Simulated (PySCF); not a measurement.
# Correlation energy of U⁺ (uranium, charge +1)

[Rn] 5f4 7s1, one real determinant (an excited configuration). All numbers are calculated (PySCF 2.14, the spin-free X2C one-electron Hamiltonian (Gaussian nucleus), in cc-pVDZ-X2C). Frozen: [Xe] 4f14 5d10; 13 electrons correlated.

```csv
level,correlation energy (mhartree)
CCSD,-332.27
(T),-14.78
CCSD(T),-347.05
```

Diagnostics: T1 = 0.013, D1 = 0.0481, largest double amplitude 0.065.

Q: Is a single reference adequate?

A: Yes, within this model without spin-orbit coupling: T1 lies below 0.03 and no double amplitude reaches 0.07.

The reference is one real determinant that mixes LS terms of this configuration.
